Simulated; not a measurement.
Species: Sg III. Configuration: [Hg] 5f14 6p5.5 6d3 7s1 7d0.5 (fractional occupations, a model configuration). All-electron calculation, scalar-relativistic Kohn-Sham, exchange-only r2SCAN, spin-polarised, spherical densities, finite nucleus; open shells are filled with parallel spins first (spin-orbit coupling, left out, can overturn this in heavy ions); meta-GGA in the generalised Kohn-Sham scheme; Fermi nuclear charge, rms radius 5.97 fm (estimated from 0.836 A^(1/3) + 0.57 fm). Program: a radial shooting solver on a logarithmic mesh with Libxc functionals.

Local quantities along the radius. ELF = 1/(1 + alpha^2) is the electron localisation function; alpha = (tau - tau_W)/tau_unif compares the Pauli kinetic energy density with that of the uniform gas (summed over spins); -r V(r) is the screened charge that the Kohn-Sham potential of spin up presents (atomic units). tau is taken from the large components.

r (bohr)	ELF	alpha	-r V(r)
0.0009212	1.000	0.01771	105.3
0.001289	0.999	0.02288	105.0
0.001804	0.999	0.03136	104.6
0.002524	0.998	0.04648	104.0
0.003504	0.994	0.07532	103.2
0.004904	0.981	0.1404	102.1
0.006862	0.916	0.3022	100.7
0.009602	0.667	0.7072	98.78
0.01333	0.367	1.314	96.28
0.01865	0.404	1.215	93.15
0.0261	0.679	0.6881	89.21
0.03652	0.733	0.6031	84.18
0.0507	0.450	1.106	78.10
0.07095	0.418	1.180	70.89
0.09928	0.695	0.6623	62.74
0.1389	0.445	1.117	53.41
0.1929	0.461	1.082	44.14
0.2699	0.703	0.6500	34.79
0.3777	0.314	1.478	25.95
0.5285	0.584	0.8444	18.66
0.7336	0.574	0.8624	12.40
1.027	0.459	1.086	7.978
1.437	0.495	1.009	5.410
2.01	0.413	1.193	4.007
2.791	0.363	1.325	3.195
3.905	0.043	4.718	2.638
5.464	0.029	5.753	2.487
7.646	0.020	6.997	2.358
10.61	0.001	26.91	2.170

On this mesh the ELF has minima near r = 0.016, 0.060, 0.16, 0.38 bohr, which separate the shells, and maxima near 0.031 (0.75), 0.099 (0.70), 0.27 (0.70), 0.63 (0.65), 1.4 (0.50).

Time and hardware: the run behind this took 0.32 s of wall time on one thread of Arm Neoverse V2. The host was shared, so the time is rough.
